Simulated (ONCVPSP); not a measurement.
## At (Z = 85): ONCV pseudisation with PBE, scalar-relativistic reference atom.

- Element: At
- Generator: ONCVPSP 4.0.1
- Type: optimised norm-conserving Vanderbilt (ONCV)
- Functional: PBE
- Relativity: scalar-relativistic
- Frozen core: [Xe] 4f14 5d10
- Valence charge: 7
- Reference configuration: 6s1 6p6
- Partial waves: 6s: rc 1.45 bohr, ncon 4, nbas 8, qcut 3.6 1/bohr, 3 projectors, debl 0.5 Ha; 6p: rc 2.25 bohr, ncon 3, nbas 7, qcut 3.2 1/bohr, 2 projectors, debl 2.9 Ha
- Local potential: polynomial inside 1.00 bohr (lpopt 5, dvloc0 3 Ha)
- Core correction: Teter function, fcfact 3, rcfact 1.65

Question: Is a potential produced?

Answer: No. ONCVPSP 4.0.1 stopped with "optimize: ERROR ps0norm > uunorm, code will stop": the continuity conditions at rc already need more norm inside rc than the all-electron wave has, so norm conservation cannot be met. It happened in the s channel.

Cost: the ONCVPSP run behind this lasted 0.48 s of wall time on one thread (processor not recorded).
